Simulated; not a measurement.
A set of 12 reactions (isomerisation), with CCSD(T)/CBS values in kJ/mol:

```tsv
reaction	ΔE
`CSS[SiH3]` → `SC[SiH2]S`	-27.8
`N=C(F)CCl` → `FC/N=C/Cl`	42.6
`O=C1CBC1` → `CC#CBO`	-138.3
`CC[SiH2][SiH2]F` → `CC(F)([SiH3])[SiH3]`	231.3
`FC[CH](F)[GeH3]` → `[CH3][GeH2][CH](F)F`	-45.2
`BCC(O)[SiH3]` → `B[SiH](C)CO`	-6.2
`C=C=CC` → `C1[C@H]2C[C@@H]12`	58.4
`N[Si@@H]1C[Si@H]1[SiH3]` → `N[Si@@H]1[SiH2][C@H]1[SiH3]`	-14.5
`C[C@@]1(Cl)C[C@H]1F` → `C=C(C)C(F)Cl`	-42.0
`CC1BN1` → `BCN=C`	84.8
`CB(F)C=O` → `CC1(F)BO1`	130.6
`C[C@@]1(Cl)C[C@H]1F` → `CC/C=C(\F)Cl`	-27.9
```

Gas-phase electronic energies from the program, PBE0-D4/def2-TZVP geometries. CCSD(T)/CBS is the MP2 limit (def2-TZVPP, def2-QZVPP) plus CCSD(T) − MP2 in def2-TZVPP, frozen cores. Double bonds are as drawn, so ΔE can hold a change between cis and trans. DFT in def2-TZVPP. B3LYP here is the variant with VWN-RPA as its local correlation; programs differ in this. For Ge outer-core shells are correlated without core-valence functions, which leaves a few kJ/mol of doubt a bond. Scalar relativity is left out up to krypton. Each species was taken in one conformer, which may not be the lowest.

Task: Give the mean, mean absolute and largest difference (level minus CCSD(T)/CBS, kJ/mol) for: PBE-D4, r2SCAN-D4, PBE0-D4, B3LYP-D4, B2PLYP, r2SCAN, PBE0, B3LYP, SCS-MP2/def2-TZVPP, CCSD(T)/def2-TZVPP, HF/def2-QZVPP, MP2/def2-QZVPP, SCS-MP2/def2-QZVPP, CCSD/CBS(def2). (An estimate is asked.)

Result: the program gave:
```tsv
level	mean	mean absolute	largest
PBE-D4	2.1	10.2	29.0
r2SCAN-D4	1.4	6.4	19.8
PBE0-D4	3.4	10.6	32.0
B3LYP-D4	0.2	6.8	24.4
B2PLYP	-0.3	4.5	11.9
r2SCAN	1.5	6.4	19.3
PBE0	3.5	10.4	29.4
B3LYP	0.4	7.6	25.6
SCS-MP2/def2-TZVPP	-1.5	4.3	-8.6
CCSD(T)/def2-TZVPP	-0.8	2.4	-5.7
HF/def2-QZVPP	1.0	11.4	-31.7
MP2/def2-QZVPP	-0.5	7.1	-23.0
SCS-MP2/def2-QZVPP	-1.0	4.0	-9.1
CCSD/CBS(def2)	0.6	1.4	3.7
```

The largest T1 diagnostic in the set is 0.015, for `CC1(F)BO1` (customary mark 0.02).

CCSD(T)/CBS is a level of theory with its own doubt, and the functionals carry their triple-zeta basis error, so these figures describe this set and don't rank the functionals.

Wall times of runs on species here (8 to 14 atoms): PBE-D4/def2-TZVPP single point (23 runs), 1.1 to 5.5 s each; PBE0-D4/def2-TZVPP single point (23 runs), 1 to 7 s each; r2SCAN-D4/def2-TZVPP single point (23 runs), 1.7 to 8 s each; MP2/def2-QZVPP single point (23 runs), 9.5 to 54 s each; PBE0-D4/def2-TZVP vibrational analysis (14 runs), 24 s to 4.4 min each; CCSD(T)/def2-TZVPP single point (23 runs), 8.5 s to 15 min each. They ran on 2 to 4 threads of various AMD EPYC, Arm Neoverse and Intel Xeon processors (where recorded). Some hosts were shared with other jobs. The program was a development build.
